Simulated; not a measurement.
The numbers below are computed, except where a source is named.
Neutral flerovium, 114 electrons, occupied as [Rn] 5f14 6d10 7s2 7p2 (a chosen configuration; the ground configuration is not known). Level of theory: scalar-relativistic Kohn-Sham, r2SCAN, spin-unpolarised, spherical densities, finite nucleus; meta-GGA in the generalised Kohn-Sham scheme; Fermi nuclear charge, rms radius 6.1 fm (estimated from 0.836 A^(1/3) + 0.57 fm) (a radial shooting solver on a logarithmic mesh with Libxc functionals).

Radial electron density D(r) = 4 pi r^2 rho(r):

```
   r/bohr * D(r) (the largest magnitude, 241, reaches the edge; | marks zero)
0.0004402 |       *
0.0005166 |        *
0.0006111 |          *
0.0007172 |            *
0.0008416 |              *
0.0009876 |                *
 0.001168 |                   *
 0.001371 |                      *
 0.001609 |                         *
 0.001903 |                            *
 0.002233 |                               *
 0.002621 |                                  *
 0.003076 |                                     *
 0.003638 |                                       *
  0.00427 |                                        *
 0.005011 |                                         *
 0.005927 |                                        *
 0.006956 |                                       *
 0.008162 |                                     *
 0.009579 |                                   *
  0.01133 |                                 *
   0.0133 |                                  *
   0.0156 |                                     *
  0.01846 |                                          *
  0.02166 |                                               *
  0.02542 |                                                    *
  0.02983 |                                                      *
  0.03529 |                                                    *
  0.04141 |                                               *
   0.0486 |                                           *
  0.05749 |                                           *
  0.06746 |                                               *
  0.07917 |                                                    *
   0.0929 |                                                      *
   0.1099 |                                                *
    0.129 |                                        *
   0.1513 |                                    *
    0.179 |                                        *
   0.2101 |                                          *
   0.2465 |                                     *
   0.2893 |                           *
   0.3422 |                  *
   0.4016 |                 *
   0.4713 |                 *
   0.5575 |                *
   0.6543 |            *
   0.7678 |        *
    0.901 |      *
    1.066 |    *
    1.251 |   *
    1.468 |  *
    1.736 | *
    2.038 |*
    2.391 |*
    2.806 *
    3.319 *
    3.895 *
    4.571 *
    5.407 *
    6.346 *
    7.447 *
    8.739 *
    10.34 *
    12.13 *
```

D(r) has 5 maxima, at r = 0.00493, 0.0301, 0.0885, 0.207, 0.475 bohr, and minima at 0.0118, 0.0535, 0.150, 0.389 bohr, inside which lie 1.77, 10.43, 30.25, 62.61 electrons.

Time and hardware: the run behind this took 0.19 s of wall time on one thread (processor not recorded).
